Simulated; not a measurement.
Cost and result up the ladder for BeC₄ (5 atoms). Charge 0, multiplicity 1. Geometry: PBE0-D4/def2-TZVP.

Cartesian coordinates in Å:
```
Be 0.883 -2.319 -1.136
C -0.008 0.022 0.011
C 0.399 -1.047 -0.513
C -0.842 2.210 1.082
C -0.432 1.134 0.555
```

The program on 4 threads of Arm Neoverse V1 on a shared host. Times are rough, and most runs start from the orbitals of an earlier one. No level here is sound enough to serve as a yardstick. Binding counts from free atoms at the same level (Be singlet, C triplet; other spins of the atoms weren't run), without zero-point energy or a counterpoise term.

LC-ωPBE has ω = 0.4 bohr⁻¹. Correlated methods freeze 4 core orbitals. Another isomer (singlet) lies 1.23 eV lower at PBE0-D4/def2-TZVP; other spin states weren't run for this one.

Run but left out: BHLYP-D4/def2-TZVP (restricted singlet, unstable in another Hartree–Fock run and untested here).

Correlated methods converge slowly with the basis.

| level | functions | wall time | binding energy per atom (eV) | remarks |
| --- | --- | --- | --- | --- |
| LC-ωPBE/def2-TZVP | 143 | 1.1 s | 4.43 | restricted SCF unstable in HF |
| PBE0-D4/def2-TZVP | 143 | 1.4 s | 4.64 | restricted SCF unstable in HF |
| PBE-D4/def2-TZVP (with forces) | 143 | 1.4 s | 4.92 | restricted SCF unstable in HF |
| r2SCAN-D4/def2-TZVP | 143 | 1.9 s | 4.64 | restricted SCF unstable in HF |
| CCSD(T)/def2-TZVPP | 143 | 11 s | 4.24 | large T1 (0.020), restricted SCF unstable |
